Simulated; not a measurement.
Isolated molecules relaxed with PBE0-D4/def2-TZVP; ΔE leaves out vibrations. CBS: MP2 limit from def2 TZ/QZ plus the TZ coupled-cluster correction, frozen cores. DFT in def2-TZVPP. B3LYP here is the variant with VWN-RPA as its local correlation; programs differ in this. def2 core potentials past Kr. For Se, Sn outer-core shells are correlated without core-valence functions, which leaves a few kJ/mol of doubt a bond. Scalar relativity is left out up to krypton. Each species was taken in one conformer, which may not be the lowest.

Reaction (substitution at a C–Sn bond): `B[CH2][SnH]([Cl])[Cl]` + `OC(F)=[Se]` → `BCOC(F)=[Se]` + `[Cl][SnH2][Cl]`

| level | ΔE (kJ/mol) | difference from CCSD(T)/CBS |
| --- | --- | --- |
| PBE-D4 | 97.5 | -7.2 |
| PBE0-D4 | 97.8 | -6.9 |
| ωB97M-V | 94.2 | -10.5 |
| B2PLYP | 94.3 | -10.4 |
| PBE | 94.8 | -9.9 |
| r2SCAN | 96.9 | -7.8 |
| PBE0 | 95.3 | -9.4 |
| B3LYP | 87.3 | -17.4 |
| HF/def2-TZVPP | 78.7 | -26.0 |
| MP2/def2-TZVPP | 111.0 | 6.3 |
| CCSD/def2-TZVPP | 97.9 | -6.8 |
| CCSD(T)/def2-TZVPP | 100.8 | -3.9 |
| HF/def2-QZVPP | 78.6 | -26.1 |
| MP2/def2-QZVPP | 113.3 | 8.6 |
| SCS-MP2/def2-QZVPP | 103.9 | -0.8 |
| MP2/CBS(def2) | 115.0 | 10.3 |
| CCSD(T)/CBS | 104.7 | 0 |

Largest T1 diagnostic among the species: 0.016.

In def2-TZVPP, CCSD(T) changes the Hartree–Fock value by +22.0 kJ/mol (the triples alone add +2.8 kJ/mol) and MP2 changes it by +32.3 kJ/mol. The D4 term adds +4.5 kJ/mol with B3LYP and +2.5 kJ/mol with PBE0; it sums over pairs of atoms, weighted by their polarisabilities, and B3LYP, whose exchange is more repulsive, gets the larger term.

CCSD(T)/CBS has its own doubt, a few kJ/mol and more with outer-core shells, so smaller differences from it don't rank the levels.

Wall times of runs on species here (5 to 10 atoms): PBE-D4/def2-TZVPP single point (4 runs), 1.6 to 3.7 s each; PBE0-D4/def2-TZVPP single point (4 runs), 2.1 to 5.5 s each; wB97M-V/def2-TZVPP single point (4 runs), 8 to 18 s each; MP2/def2-QZVPP single point (4 runs), 8 to 38 s each; PBE0-D4/def2-TZVP vibrational analysis (3 runs), 22 s to 4.1 min each; CCSD(T)/def2-TZVPP single point (4 runs), 11 s to 7.7 min each. They ran on 2 to 4 threads of Arm Neoverse V1 (where recorded). Some hosts were shared, so the times are rough. The program was a development build.
